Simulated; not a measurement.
`CBNCO` and `CBNC=[Se]` differ in one atom or group.

PBE0-D4/def2-TZVP geometries, multiplicity 1. Each molecule was computed in one conformer, which needn't be the lowest.

Scalar relativity is left out up to krypton. Spin–orbit coupling is left out; it splits and shifts lone-pair levels of the heavy atoms by tenths of an eV.

| property | `CBNCO` |
| --- | --- |
| LUMO energy (PBE/def2-TZVPP) / eV | -0.49 |
| LUMO energy (B3LYP/def2-TZVPP) / eV | 0.23 |
| HOMO–LUMO gap (PBE0/def2-TZVPP) / eV | 8.45 |
| size of the dipole moment (B3LYP/def2-TZVPP) / D | 0.56 |
| HOMO–LUMO gap (ωB97M-V/def2-TZVPP) / eV | 12.51 |
| HOMO–LUMO gap (PBE/def2-TZVPP) / eV | 5.99 |

What does the change do to each property? (An estimate is asked.)

Computed: 
| property | `CBNC=[Se]` | shift |
| --- | --- | --- |
| LUMO energy (PBE/def2-TZVPP) / eV | -3.06 | -2.57 |
| LUMO energy (B3LYP/def2-TZVPP) / eV | -2.39 | -2.62 |
| HOMO–LUMO gap (PBE0/def2-TZVPP) / eV | 4.05 | -4.40 |
| size of the dipole moment (B3LYP/def2-TZVPP) / D | 2.78 | 2.22 |
| HOMO–LUMO gap (ωB97M-V/def2-TZVPP) / eV | 8.19 | -4.32 |
| HOMO–LUMO gap (PBE/def2-TZVPP) / eV | 2.10 | -3.89 |

With PBE0 the HOMO rises by 1.71 eV and the LUMO falls by 2.68 eV, so the gap narrows by about 4.39 eV. PBE moves the HOMO by 1.32 eV and ωB97M-V by 1.95 eV. Dipoles are sizes alone; their direction can turn.

B3LYP here is the variant with VWN-RPA as its local correlation; programs differ in this.

Positive LUMOs are unbound, so they and the gaps depend on the basis.

Wall times of runs on species here (11 to 13 atoms): PBE0-D4/def2-TZVPP single point (2 runs), 2.1 to 3 s each; wB97M-V/def2-TZVPP single point (2 runs), 8.5 to 12 s each; B97M-V/def2-TZVPP single point, 22 s; PBE0-D4/def2-TZVP relaxation (2 runs), 19 to 37 s each; PBE0-D4/def2-TZVP vibrational analysis, 7.5 min. They ran on 4 threads of Arm Neoverse V2 (where recorded). Some hosts were shared, so the times are rough. The program was a development build.
